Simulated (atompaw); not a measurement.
manganese: PAW (atompaw) pseudisation with PBE, non-relativistic reference atom.

The input file (atompaw 4.2.0.5):

```
Mn 25
GGA-PBE loggrid 1500 logderivrange -3 5 201
4 4 3 0 0 0
4 1 0
3 2 5
0 0 0
c
c
c
v
c
c
v
v
2
2.75 2.25 2.40 2.55
y
1.1
n
y
0.3
n
y
2.5
n
bloechl sinc
3 -0.5 troulliermartins
PWSCFOUT
UPFDX 0.0125d0 UPFXMIN -7.d0 UPFZMESH 25.d0
END
```

Command:

```bash
atompaw < Mn.input > Mn.log
```

Output (summary file):

```
[... start of the log left out ...]

 Exchange-correlation type: GGA, Perdew-Burke-Ernzerhof

 Radial integration grid is logarithmic
 r0 =   3.3078265E-04 h =   8.2695663E-03   n =      1500 rmax =   8.0000000E+01

 Non-relativistic calculation

 SCatom converged in   1 iterations
   nz     =  25.00
   delta  =       3.403272183316E-17

 Valence Electron Orbital energies:
  n  l      occupancy      energy
   4  0      2.0000000E+00 -3.6963030E-01
   4  1      0.0000000E+00 -1.0240423E-01
   3  2      5.0000000E+00 -5.1520417E-01

 Total energy
   Total                    :    -2301.10321647927003
   Valence                  :     -123.01004740030261

 PAW parameters:
       lmax =            2
         rc =    2.7626699312423000
        irc =         1093
   rc_shape =    2.2652875454899202
    rc_vloc =    2.4003075597998667
    rc_core =    2.5644966740998760

iter nodes cp cpmin cpmax 999 1 1.8628583E-01 -1.0000000E+02 7.0688788E-01
iter nodes del 999 1 2.2898711486592522
bsolv iter cp 1000 0.63163225273701518
iter nodes cp cpmin cpmax 1000 1 6.3163225E-01 -1.0000000E+02 7.0688788E-01
iter nodes del 1000 1 0.56327346362849251
terminating projector 1000
```

The run stopped because the iteration for the Blöchl projector did not settle.

The run took about 0.37 s on one core of a shared server CPU.
